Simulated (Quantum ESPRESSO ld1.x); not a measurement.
Values are calculated unless marked as measured or tabulated.
At I, 85 electrons, occupied as [Hg] 6p5. Code: ld1.x of Quantum ESPRESSO 7.5. Model: Dirac Kohn-Sham, LDA (Slater exchange, VWN5 correlation), spin-unpolarised, spherical densities, point nucleus; open shells fill j = l - 1/2 first.

Unscreened Slater integrals over Kohn-Sham orbitals (cm^-1). Large and small components are both included.

integral,value
"F0(6p3/2,6p3/2)",71839
"F2(6p3/2,6p3/2)",38135
"F0(6p3/2,6p1/2)",76921
"G2(6p3/2,6p1/2)",39219
"F0(6p3/2,6s1/2)",82335
"G1(6p3/2,6s1/2)",46212
"F0(6p3/2,5d5/2)",90414
"F2(6p3/2,5d5/2)",26119
"G1(6p3/2,5d5/2)",8549.3
"G3(6p3/2,5d5/2)",7557.9
"F0(6p3/2,5d3/2)",90736
"F2(6p3/2,5d3/2)",25207
"G1(6p3/2,5d3/2)",7529.1
"G3(6p3/2,5d3/2)",6868.0
"F0(6p1/2,6p1/2)",83537
"F0(6p1/2,6s1/2)",90946
"G1(6p1/2,6s1/2)",59973
"F0(6p1/2,5d5/2)",103000
"G3(6p1/2,5d5/2)",12544
"F0(6p1/2,5d3/2)",103470
"G1(6p1/2,5d3/2)",13616
"F0(6s1/2,6s1/2)",101140
"F0(6s1/2,5d5/2)",120060
"G2(6s1/2,5d5/2)",24067
"F0(6s1/2,5d3/2)",120810
"G2(6s1/2,5d3/2)",21817
"F0(5d5/2,5d5/2)",173370
"F2(5d5/2,5d5/2)",91075
"F4(5d5/2,5d5/2)",61214
"F0(5d5/2,5d3/2)",176230
"F2(5d5/2,5d3/2)",92506
"G2(5d5/2,5d3/2)",92316
"G4(5d5/2,5d3/2)",62090
"F0(5d3/2,5d3/2)",179270
"F2(5d3/2,5d3/2)",94211

Run time: the run behind this took 1.1 s (wall time) on one thread (processor not recorded).
